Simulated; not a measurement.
Program: an electronic-structure code. Geometries: PBE0-D4/def2-TZVP. ΔE: electronic, gas phase. CCSD(T)/CBS adds triple-zeta CCSD(T) − MP2 to the extrapolated MP2 energy (def2 sets, frozen cores). This one scheme is used for every species. Functionals use def2-TZVPP. Each species was taken in one conformer, which may not be the lowest.

Consider the formal exchange of groups at a C–O bond: `C#CO[CH2][AlH][CH3]` + `F[SiH3]` → `[CH3][AlH][CH2][SiH2]F` + `C#CO`.

**Question.** Is it downhill or uphill in electronic energy at CCSD(T)/CBS, and by how much? (Best estimate.)

**Answer.** The calculation gave: Downhill: ΔE = -91.5 kJ/mol.

**Question.** What do these levels give: PBE0, MP2/def2-TZVPP, CCSD/def2-TZVPP, CCSD(T)/def2-TZVPP, HF/def2-QZVPP, SCS-MP2/def2-QZVPP? (Best estimate.)

**Answer.** Computed: PBE0 -91.5, MP2/def2-TZVPP -91.8, CCSD/def2-TZVPP -92.3, CCSD(T)/def2-TZVPP -87.1, HF/def2-QZVPP -95.5, SCS-MP2/def2-QZVPP -90.1 kJ/mol.

Largest T1 diagnostic among the species: 0.013.

From PBE to PBE0 (25 % exact exchange), in def2-TZVPP and without D4, ΔE moves by −4.6 kJ/mol. In def2-TZVPP, CCSD(T) changes the Hartree–Fock value by +8.7 kJ/mol (the triples alone add +5.2 kJ/mol) and MP2 changes it by +4.0 kJ/mol. The D4 term adds +4.1 kJ/mol with B3LYP and +2.1 kJ/mol with PBE0; it sums over pairs of atoms, weighted by their polarisabilities, and B3LYP, whose exchange is more repulsive, gets the larger term.

B3LYP here is the variant with VWN-RPA as its local correlation; programs differ in this.

Wall-clock times of runs on species here (5 to 13 atoms): PBE0-D4/def2-TZVPP single point (4 runs), 0.45 to 4.7 s each; CCSD(T)/def2-QZVPP single point (2 runs), 13 to 33 s each; PBE0-D4/def2-TZVP relaxation (4 runs), 2.8 to 76 s each; CCSD(T)/def2-TZVPP single point (4 runs), 1.4 s to 17 min each. They ran on 2 to 4 threads of Arm Neoverse V1 or Arm Neoverse V2 (where recorded). Some hosts were shared, and the program was a development build.
